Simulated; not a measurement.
Calculated with an electronic-structure code (gas phase, PBE0-D4/def2-TZVP geometries, no zero-point term in ΔE). CBS: MP2 limit from def2 TZ/QZ plus the TZ coupled-cluster correction, frozen cores. This one scheme is used for every species. Functionals use def2-TZVPP. B3LYP here is the variant with VWN-RPA as its local correlation; programs differ in this. One conformer a species, not always the lowest.

Consider the cleavage of the Si–B bond: `C#C[SiH2]B(C)F` + PH₃ → `C#C[SiH2]P` + `CBF`.

| level | ΔE (kJ/mol) |
| --- | --- |
| r2SCAN-D4 | -44.1 |
| B3LYP-D4 | -42.6 |
| PBE | -41.3 |
| PBE0 | -44.5 |
| SCS-MP2/def2-TZVPP | -47.7 |
| HF/def2-QZVPP | -47.7 |
| MP2/def2-QZVPP | -52.4 |
| HF/CBS(def2) | -47.8 |

Task: What does CCSD(T)/CBS give? (Estimate.)

Result: Computed: -45.9 kJ/mol. The listed levels differ from it by 1.8, 3.3, 4.6, 1.4, -1.8, -1.8, -6.5, -1.9 kJ/mol.

Largest T1 diagnostic among the species: 0.014.

From PBE to PBE0 (25 % exact exchange), in def2-TZVPP and without D4, ΔE moves by −3.2 kJ/mol.

CCSD(T)/CBS has its own doubt, a few kJ/mol and more with outer-core shells, so smaller differences from it don't rank the levels.

Wall-clock times of runs on species here (4 to 12 atoms): PBE0-D4/def2-TZVPP single point (4 runs), 0.65 to 4.2 s each; CCSD(T)/def2-TZVPP single point (4 runs), 1 s to 3.6 min each. They ran on 2 to 4 threads of various AMD EPYC and Arm Neoverse processors (where recorded). Some hosts were shared, so the times are rough. The program was a development build.
